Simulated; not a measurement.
The numbers below are computed, except where a source is named.
Hs4+, configuration [Rn] 5f14 6d4.

Level of theory: Dirac Kohn-Sham, PBEsol, spin-unpolarised, spherical densities, finite nucleus; open shells fill j = l - 1/2 first; Fermi nuclear charge, rms radius 5.97 fm (estimated from 0.836 A^(1/3) + 0.57 fm) (a radial shooting solver on a logarithmic mesh with Libxc functionals).

Energy parts (hartree):
| part | energy |
|---|---|
| total | -42848.2180 |
| kinetic | 58817.3231 |
| electron-nucleus | -116345.9883 |
| Hartree | 15322.0896 |
| exchange-correlation | -641.6424 |

Orbitals (lengths in bohr, moments of r in powers of bohr; r(max) is where P^2 peaks; r(90%) holds 90 % of the orbital's charge):
orbital  occ.  eigenvalue (hartree)  r(90%)      <r^2>    r(max)  small-component weight
1s1/2       2             -6374.622  0.0199  0.0001602  0.005813                1.87e-01
2s1/2       2             -1273.514  0.0695   0.002290   0.03716                4.58e-02
2p1/2       2             -1238.758  0.0590   0.001498   0.02482                4.64e-02
2p3/2       4             -914.3590  0.0759   0.002647   0.03612                3.59e-02
3s1/2       2             -338.5444   0.169    0.01504    0.1064                1.61e-02
3p1/2       2             -321.7224   0.161    0.01320   0.09711                1.61e-02
3p3/2       4             -243.9600   0.193    0.01917    0.1191                1.30e-02
3d3/2       4             -217.5192   0.171    0.01409   0.09031                1.29e-02
3d5/2       6             -203.6203   0.179    0.01562   0.09580                1.22e-02
4s1/2       2             -95.52392   0.351    0.06785    0.2356                6.19e-03
4p1/2       2             -87.40288   0.349    0.06610    0.2300                6.11e-03
4p3/2       4             -65.57996   0.407    0.09059    0.2706                4.91e-03
4d3/2       4             -52.87283   0.405    0.08661    0.2567                4.69e-03
4d5/2       6             -49.21306   0.421    0.09373    0.2674                4.43e-03
4f5/2       6             -32.49227   0.405    0.08151    0.2198                4.08e-03
4f7/2       8             -31.43258   0.412    0.08467    0.2244                3.97e-03
5s1/2       2             -24.81192   0.687     0.2668    0.4720                2.28e-03
5p1/2       2             -21.26537   0.707     0.2788    0.4777                2.18e-03
5p3/2       4             -15.20492   0.826     0.3809    0.5557                1.70e-03
5d3/2       4             -10.02809   0.899     0.4395    0.5784                1.46e-03
5d5/2       6              -9.15344   0.938     0.4777    0.6013                1.36e-03
5f5/2       6              -3.18416    1.21     0.7351    0.6644                9.14e-04
5f7/2       8              -3.01853    1.24     0.7739    0.6781                8.75e-04
6s1/2       2              -5.35032    1.45      1.174    0.9558                6.25e-04
6p1/2       2              -4.15349    1.58      1.373     1.013                5.35e-04
6p3/2       4              -3.01251    1.91      2.007     1.212                3.67e-04
6d3/2       4              -1.66122    2.52      3.338     1.482                2.16e-04
6d5/2       0              -1.56451    2.64      3.682     1.559                1.95e-04

The highest occupied level is 6d3/2 at -45.204 eV. The density falls to 0.001 e/bohr^3 at r = 3.37 bohr. For comparison, the ionisation energy in NIST's Atomic Spectra Database is 51.2 eV (semi-empirical). In exact Kohn-Sham theory the highest level is minus the ionisation energy, but local and semilocal functionals leave it too shallow, through self-interaction and a potential that decays too fast; potentials with the right tail come closer. Summed over all electrons, <r^2> = 47.32 bohr^2, which gives a Langevin (diamagnetic) susceptibility term of -37.5 x 10^-6 cm^3/mol.

Beside tabulated values, note that spin-unpolarised runs miss the spin-polarisation part of the exchange energy of open shells.

The calculation behind this needed 0.27 s (wall time) on one thread (processor not recorded).
